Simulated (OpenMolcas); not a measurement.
A ladder of methods for CH2BCl2F (SMILES FB(Cl)CCl)

CH2BCl2F has 7 atoms, charge 0, and is taken as a singlet. SMILES: `FB(Cl)CCl`. The shape is that of a PBE0-D4/def2-TZVP optimisation. This is one conformer, not always the lowest.

```xyz
7

F     1.4494   -0.7682    1.0187
B     0.3549   -0.7469    0.2901
Cl   -0.2485   -2.2637   -0.3335
C    -0.3567    0.6161   -0.0212
Cl    0.4847    1.2038   -1.4934
H    -0.2096    1.3643    0.7569
H    -1.4130    0.5266   -0.2633
```

Each level gives the energy change with the C4–H7 bond stretched from 1.087 to 1.414 Å (eV). The values are calculated.

```tsv
level	kind	program	value (eV)	less CCSD(T)/6-31G*	CPU time (all runs)
HF/6-31G* (spherical functions) (unrestricted)	Hartree–Fock	OpenMolcas	1.21	+0.23	18 s
SVWN5/6-31G* (spherical functions) (restricted)	LDA	OpenMolcas	0.90	-0.08	41 s
revPBE/6-31G* (spherical functions) (restricted)	GGA	OpenMolcas	0.91	-0.07	54 s
r2SCAN/6-31G* (spherical functions) (restricted)	meta-GGA	OpenMolcas	0.99	+0.01	71 s
B3LYP/6-31G* (spherical functions) (restricted)	global hybrid	OpenMolcas	1.00	+0.02	51 s
B3LYP/6-31G* (Cartesian functions) (restricted)	global hybrid	OpenMolcas	1.00	+0.02	57 s
B2PLYP/6-31G* (spherical functions) (restricted)	double hybrid	OpenMolcas	1.04	+0.06	45 s
MP2/6-31G* (spherical functions) (restricted)	perturbation theory	OpenMolcas	1.06	+0.08	14 s
CCSD(T)/6-31G* (spherical functions) (restricted)	coupled cluster or CI	OpenMolcas	0.98	0.00	2 min
```

Differences are taken from CCSD(T)/6-31G* (spherical functions) (restricted) for orientation; it has basis-set and higher-order errors of its own. The first shape isn't each level's own minimum. The values span 0.90 to 1.21 eV. CPU times are rough (shared hosts, several kinds of processor): they show what a rung costs within a factor of a few.

Hardware used for the timed run behind this: one thread of Arm Neoverse V1. The machine was shared with other jobs.
